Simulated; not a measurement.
Values are calculated unless marked as measured or tabulated.
Neutral meitnerium, configuration [Rn] 5f14 6d7 7s2 (a chosen configuration; the ground configuration is not known).

Code: a radial shooting solver on a logarithmic mesh with Libxc functionals. Model: scalar-relativistic Kohn-Sham, LDA (Slater exchange, Perdew-Wang correlation), spin-unpolarised, spherical densities, finite nucleus; Fermi nuclear charge, rms radius 6.02 fm (estimated from 0.836 A^(1/3) + 0.57 fm); hard spherical wall at 1.5 bohr.

Energy parts (eV):
total: -1183149.67
kinetic: 1541921.04
electron-nucleus: -3153237.16
Hartree: 445637.86
exchange-correlation: -17471.41

Orbitals (lengths in bohr, moments of r in powers of bohr; <r^-3> diverges for s and p1/2):
| orbital | occ. | eigenvalue (eV) | <r^-3> |
|---|---|---|---|
| 1s | 2 | -178112.9 | - |
| 2s | 2 | -35594.86 | - |
| 2p | 6 | -27226.31 | 101700 |
| 3s | 2 | -9308.443 | - |
| 3p | 6 | -7067.075 | 26420 |
| 3d | 10 | -5620.356 | 2415 |
| 4s | 2 | -2469.779 | - |
| 4p | 6 | -1745.511 | 7529 |
| 4d | 10 | -1196.134 | 645.0 |
| 4f | 14 | -672.4671 | 150.6 |
| 5s | 2 | -490.7794 | - |
| 5p | 6 | -257.9995 | 2000 |
| 5d | 10 | -68.0056 | 143.7 |
| 6s | 2 | 40.8990 | - |
| 5f | 14 | 107.9045 | 23.84 |
| 6p | 6 | 128.1700 | 818.7 |
| 6d | 7 | 226.7817 | 94.71 |
| 6f | 0 | 346.0135 | 29.63 |
| 7s | 2 | 397.0055 | - |
| 7p | 0 | 518.6474 | 1385 |
| 7d | 0 | 637.3695 | 149.7 |

The highest occupied level is 7s at 397.01 eV. The configuration is held as typed, so some empty levels lie below it. Summed over all electrons, <r^2> = 35.61 bohr^2, which gives a Langevin (diamagnetic) susceptibility term of -28.2 x 10^-6 cm^3/mol.

The run behind this needed 0.19 s of wall time on one thread (processor not recorded).
